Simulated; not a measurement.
Born–Oppenheimer molecular dynamics of FGe₂H₅ (8 atoms, charge 0, multiplicity 1). It starts at the highest image of a converged band, a first-order saddle point between two minima.

Method: RKS PBE/def2-SVP.

* ensemble: NVE (velocity Verlet)
* time step: 0.5 fs
* steps asked: 200
* starting velocities drawn for: 100 K
* seed: 8520

Frames 2.5 fs apart, positions in Å, forces in eV/Å.

Velocities at 10 fs (Å/ps):

```
Ge 0.33 0.00 2.38
Ge -0.28 0.26 -1.27
H -3.43 6.95 1.87
H -2.39 -6.00 3.99
H 2.28 -6.31 -2.69
H -3.93 2.75 -25.49
H 2.20 -4.45 -22.79
F 0.08 -0.60 -1.87
```

```xyz
8
Properties=species:S:1:pos:R:3:forces:R:3 time_fs=10 energy_less_start_eV=-0.027 T=135
Ge 0.309 0.093 -0.468 0.34 -1.01 0.60
Ge 1.061 0.079 2.107 -0.11 -0.36 0.01
H -0.207 -0.062 3.014 0.13 -0.01 -0.07
H 2.006 -1.139 2.398 -0.12 0.14 -0.04
H 1.802 1.370 2.533 0.08 0.15 0.01
H 1.842 0.018 -0.495 -0.01 0.14 -0.28
H -0.561 1.042 0.309 -0.40 0.54 -0.04
F -0.371 -1.560 -0.391 0.11 0.41 -0.18
8
Properties=species:S:1:pos:R:3:forces:R:3 time_fs=12.5 energy_less_start_eV=-0.074 T=195
Ge 0.310 0.092 -0.461 0.59 -1.31 0.95
Ge 1.060 0.079 2.103 -0.19 -0.50 -0.08
H -0.211 -0.045 3.016 0.17 0.00 -0.10
H 1.995 -1.149 2.407 -0.16 0.19 -0.04
H 1.811 1.360 2.527 0.12 0.22 0.04
H 1.833 0.029 -0.569 0.03 0.15 -0.43
H -0.572 1.052 0.252 -0.67 0.78 -0.07
F -0.371 -1.561 -0.396 0.10 0.46 -0.26
8
Properties=species:S:1:pos:R:3:forces:R:3 time_fs=15 energy_less_start_eV=-0.224 T=389
Ge 0.311 0.091 -0.454 0.42 -0.91 1.89
Ge 1.059 0.079 2.100 -0.15 -0.27 -0.30
H -0.206 -0.028 3.013 0.09 0.00 -0.04
H 1.976 -1.149 2.413 -0.06 0.09 -0.01
H 1.826 1.363 2.523 0.05 0.10 0.01
H 1.824 0.049 -0.668 -0.07 0.16 -0.60
H -0.619 1.104 0.188 -0.34 0.35 -0.59
F -0.370 -1.560 -0.402 0.07 0.49 -0.36
8
Properties=species:S:1:pos:R:3:forces:R:3 time_fs=17.5 energy_less_start_eV=-0.448 T=678
Ge 0.313 0.088 -0.446 0.33 -0.29 2.90
Ge 1.058 0.079 2.097 -0.08 0.11 -0.62
H -0.195 -0.011 3.006 -0.07 0.00 0.06
H 1.954 -1.143 2.419 0.08 -0.08 0.04
H 1.844 1.370 2.519 -0.07 -0.11 -0.06
H 1.810 0.079 -0.803 -0.32 0.16 -0.74
H -0.686 1.176 0.089 0.12 -0.26 -1.08
F -0.369 -1.558 -0.409 0.00 0.47 -0.50
8
Properties=species:S:1:pos:R:3:forces:R:3 time_fs=20 energy_less_start_eV=-0.792 T=1122
Ge 0.315 0.086 -0.435 0.55 0.19 3.32
Ge 1.057 0.079 2.093 -0.04 0.33 -0.86
H -0.189 0.006 3.003 -0.16 0.00 0.09
H 1.935 -1.142 2.427 0.16 -0.18 0.04
H 1.858 1.372 2.512 -0.13 -0.21 -0.10
H 1.777 0.119 -0.982 -0.66 0.10 -0.70
H -0.748 1.234 -0.072 0.37 -0.63 -1.19
F -0.369 -1.555 -0.417 -0.08 0.39 -0.61
8
Properties=species:S:1:pos:R:3:forces:R:3 time_fs=22.5 energy_less_start_eV=-1.231 T=1687
Ge 0.318 0.084 -0.421 0.81 0.54 2.67
Ge 1.056 0.079 2.088 -0.07 0.26 -0.83
H -0.191 0.022 3.006 -0.12 0.00 0.00
H 1.926 -1.151 2.437 0.08 -0.10 -0.04
H 1.865 1.362 2.499 -0.10 -0.15 -0.11
H 1.704 0.164 -1.201 -0.94 -0.02 -0.26
H -0.787 1.256 -0.302 0.46 -0.78 -0.84
F -0.368 -1.550 -0.428 -0.13 0.24 -0.59
8
Properties=species:S:1:pos:R:3:forces:R:3 time_fs=25 energy_less_start_eV=-1.536 T=2078
Ge 0.321 0.082 -0.405 0.82 0.78 1.19
Ge 1.055 0.080 2.083 -0.17 0.00 -0.63
H -0.200 0.040 3.007 0.00 0.00 -0.16
H 1.921 -1.165 2.444 -0.06 0.06 -0.16
H 1.866 1.344 2.479 0.02 0.05 -0.08
H 1.577 0.208 -1.433 -0.92 -0.18 0.46
H -0.799 1.232 -0.582 0.46 -0.77 -0.20
F -0.368 -1.544 -0.440 -0.15 0.06 -0.42
8
Properties=species:S:1:pos:R:3:forces:R:3 time_fs=27.5 energy_less_start_eV=-1.518 T=2056
Ge 0.325 0.080 -0.388 0.47 0.92 -0.47
Ge 1.054 0.080 2.077 -0.25 -0.17 -0.45
H -0.209 0.056 3.000 0.07 -0.01 -0.25
H 1.913 -1.176 2.442 -0.14 0.14 -0.25
H 1.869 1.328 2.455 0.13 0.23 -0.04
H 1.397 0.241 -1.638 -0.49 -0.34 1.09
H -0.784 1.163 -0.872 0.36 -0.63 0.56
F -0.368 -1.538 -0.453 -0.15 -0.14 -0.19
8
Properties=species:S:1:pos:R:3:forces:R:3 time_fs=30 energy_less_start_eV=-1.179 T=1620
Ge 0.329 0.080 -0.372 -0.09 0.89 -1.78
Ge 1.052 0.080 2.070 -0.20 -0.01 -0.38
H -0.215 0.073 2.978 0.01 -0.01 -0.22
H 1.897 -1.179 2.425 -0.10 0.06 -0.26
H 1.878 1.326 2.429 0.12 0.23 -0.04
H 1.189 0.253 -1.780 0.30 -0.47 1.36
H -0.748 1.057 -1.129 0.10 -0.34 1.29
F -0.369 -1.533 -0.468 -0.14 -0.35 0.04
8
Properties=species:S:1:pos:R:3:forces:R:3 time_fs=32.5 energy_less_start_eV=-0.680 T=977
Ge 0.334 0.080 -0.357 -0.60 0.61 -2.41
Ge 1.050 0.081 2.064 -0.04 0.43 -0.43
H -0.220 0.089 2.944 -0.12 -0.01 -0.10
H 1.875 -1.180 2.393 0.02 -0.12 -0.21
H 1.894 1.336 2.399 0.00 0.03 -0.07
H 0.999 0.238 -1.843 1.20 -0.50 1.21
H -0.708 0.931 -1.311 -0.32 0.11 1.77
F -0.370 -1.529 -0.482 -0.13 -0.55 0.26
8
Properties=species:S:1:pos:R:3:forces:R:3 time_fs=35 energy_less_start_eV=-0.304 T=493
Ge 0.337 0.081 -0.344 -0.93 0.15 -2.29
Ge 1.048 0.081 2.057 0.10 0.79 -0.53
H -0.232 0.104 2.903 -0.20 -0.01 0.03
H 1.854 -1.187 2.348 0.11 -0.25 -0.14
H 1.910 1.348 2.365 -0.13 -0.18 -0.07
H 0.881 0.194 -1.835 1.90 -0.40 0.70
H -0.686 0.813 -1.388 -0.72 0.60 1.85
F -0.371 -1.526 -0.495 -0.13 -0.71 0.44
8
Properties=species:S:1:pos:R:3:forces:R:3 time_fs=37.5 energy_less_start_eV=-0.322 T=516
Ge 0.340 0.082 -0.333 -1.09 -0.30 -1.81
Ge 1.047 0.083 2.049 0.10 0.75 -0.58
H -0.256 0.119 2.864 -0.12 -0.02 0.08
H 1.839 -1.208 2.296 0.07 -0.16 -0.07
H 1.919 1.350 2.328 -0.14 -0.22 0.01
H 0.874 0.126 -1.786 2.16 -0.20 0.18
H -0.707 0.729 -1.357 -0.87 0.95 1.60
F -0.373 -1.526 -0.507 -0.10 -0.81 0.60
```

Of the whole run (100 fs, mean temperature of the second half 1183 K): The conserved energy stayed within 0.17 meV per atom of its start (net change -0.012 meV per atom), so the integration is sound. The kinetic energy rose, since the run started high on the potential surface and went downhill. A run of 0.1 ps of so small a system gives no equilibrium averages. The orbitals stay closed-shell, which can raise the energy where a bond breaks towards radicals; this wasn't checked here.

Run time: 2.4 min on 2 threads of Intel(R) Xeon(R) 6975P-C (Granite Rapids), with other jobs on the host, peak memory 0.16 GiB.
